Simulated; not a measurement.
Cartesian coordinates (Å):
```xyz
24

B     -0.0022     0.8637     1.4781
B      0.8650     1.4773     0.0030
B      1.4759    -0.0005     0.8674
B      0.0015     0.8675    -1.4759
B      0.8662    -1.4767    -0.0008
B     -1.4781    -0.0016     0.8638
B     -0.0015    -0.8675     1.4759
B     -0.8662     1.4767     0.0008
B      1.4781     0.0016    -0.8637
B      0.0022    -0.8637    -1.4781
B     -0.8650    -1.4773    -0.0029
B     -1.4759     0.0005    -0.8674
H     -0.0037     1.4987     2.5017
H      1.5009     2.5004     0.0050
H      2.4979    -0.0009     1.5050
H      0.0025     1.5051    -2.4979
H      1.5029    -2.4992    -0.0013
H     -2.5016    -0.0028     1.4988
H     -0.0025    -1.5051     2.4979
H     -1.5029     2.4992     0.0013
H      2.5017     0.0029    -1.4988
H      0.0037    -1.4987    -2.5017
H     -1.5009    -2.5003    -0.0050
H     -2.4979     0.0009    -1.5050
```
Charge -1, spin multiplicity 2.

### Question
Give the highest occupied spin orbital and total energy at the level CAM-B3LYP-D3(BJ)/def2-SVPD // B3LYP-D3(BJ)/def2-SVP.

### Answer

The highest occupied spin orbital is -5.58 eV and the total energy is -305.2257 Ha.
